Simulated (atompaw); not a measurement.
**Logarithmic derivatives: francium, PAW (atompaw)**

atompaw 4.2.0.5 input, output lines left out:

```
Fr 87
LDA-PW scalarrelativistic loggrid 2001 logderivrange -3 5 201
7 7 6 4 0 0
7 0 1
7 1 0
6 2 0
0 0 0
c
c
c
c
c
c
v
c
c
c
c
v
v
c
c
c
v
c
2
3.00 2.90 2.35 2.75
y
1.35
n
n
y
1.75
n
custom polynom2 7 10 vanderbiltortho gaussian
3 1 troulliermartins
3.00
3.00
3.00
3.00
3.00
3.00
```

The phase is arctan(r·u′/u) with u = r·R(r), unwrapped; energies in Ry, scanned from -3 to 5 Ry. A pole is an energy at which the radial function vanishes at the test radius. The pseudo phase is shifted by a multiple of π to meet the all-electron one at the reference energy, and phase errors are pseudo minus all-electron; the curves can meet again beyond the range given. Levels narrower than the energy grid can be missing from the lists of poles.

Q: For each channel, where are the poles, and over which energies does the pseudopotential scatter like the atom?

A:

```
channel  radius (bohr)  reference energy (Ry)  poles, all-electron  poles, pseudo  unbroken range about the reference energy with phases within 0.05 rad  phase error 1 Ry above the reference energy (rad)
      s           3.00                  -0.17          -1.90, 3.95    -1.57, 3.71                                                            -1.4 to 4.6                                             -0.001
      p           3.00                  -0.05                -0.31          -0.32                                                              below 1.7                                             +0.007
      d           3.00                  -0.02                 1.87     1.87, 3.36                                                              below 3.0                                             -0.001
```

Note: ghost states, extra bound levels that the all-electron valence spectrum of the same l lacks: s at -63.5 eV, s at -22.7 eV. A true bound ghost makes a file unfit for plane-wave use.

Phases in the p channel:

```json
{"E (Ry)": "-3.00", "all-electron": "1.334", "pseudo": "1.332"}
{"E (Ry)": "-2.76", "all-electron": "1.316", "pseudo": "1.314"}
{"E (Ry)": "-2.52", "all-electron": "1.293", "pseudo": "1.290"}
{"E (Ry)": "-2.28", "all-electron": "1.262", "pseudo": "1.259"}
{"E (Ry)": "-2.04", "all-electron": "1.216", "pseudo": "1.213"}
{"E (Ry)": "-1.80", "all-electron": "1.142", "pseudo": "1.139"}
{"E (Ry)": "-1.56", "all-electron": "0.998", "pseudo": "0.995"}
{"E (Ry)": "-1.32", "all-electron": "0.614", "pseudo": "0.610"}
{"E (Ry)": "-1.08", "all-electron": "-0.497", "pseudo": "-0.499"}
{"E (Ry)": "-0.84", "all-electron": "-1.220", "pseudo": "-1.220"}
{"E (Ry)": "-0.60", "all-electron": "-1.450", "pseudo": "-1.450"}
{"E (Ry)": "-0.36", "all-electron": "-1.556", "pseudo": "-1.557"}
{"E (Ry)": "-0.12", "all-electron": "-1.622", "pseudo": "-1.622"}
{"E (Ry)": "0.12", "all-electron": "-1.671", "pseudo": "-1.670"}
{"E (Ry)": "0.36", "all-electron": "-1.712", "pseudo": "-1.711"}
{"E (Ry)": "0.60", "all-electron": "-1.753", "pseudo": "-1.750"}
{"E (Ry)": "0.84", "all-electron": "-1.797", "pseudo": "-1.791"}
{"E (Ry)": "1.08", "all-electron": "-1.848", "pseudo": "-1.838"}
{"E (Ry)": "1.32", "all-electron": "-1.914", "pseudo": "-1.896"}
{"E (Ry)": "1.56", "all-electron": "-2.008", "pseudo": "-1.976"}
{"E (Ry)": "1.80", "all-electron": "-2.155", "pseudo": "-2.094"}
{"E (Ry)": "2.04", "all-electron": "-2.419", "pseudo": "-2.289"}
{"E (Ry)": "2.28", "all-electron": "-2.909", "pseudo": "-2.646"}
{"E (Ry)": "2.52", "all-electron": "-3.557", "pseudo": "-3.231"}
{"E (Ry)": "2.76", "all-electron": "-4.005", "pseudo": "-3.793"}
{"E (Ry)": "3.00", "all-electron": "-4.243", "pseudo": "-4.124"}
{"E (Ry)": "3.24", "all-electron": "-4.377", "pseudo": "-4.306"}
{"E (Ry)": "3.48", "all-electron": "-4.462", "pseudo": "-4.416"}
{"E (Ry)": "3.72", "all-electron": "-4.520", "pseudo": "-4.488"}
{"E (Ry)": "3.96", "all-electron": "-4.562", "pseudo": "-4.540"}
{"E (Ry)": "4.20", "all-electron": "-4.595", "pseudo": "-4.580"}
{"E (Ry)": "4.44", "all-electron": "-4.621", "pseudo": "-4.611"}
{"E (Ry)": "4.68", "all-electron": "-4.643", "pseudo": "-4.637"}
{"E (Ry)": "4.92", "all-electron": "-4.662", "pseudo": "-4.659"}
```

The atompaw run behind this took 68 s on one thread (processor not recorded).
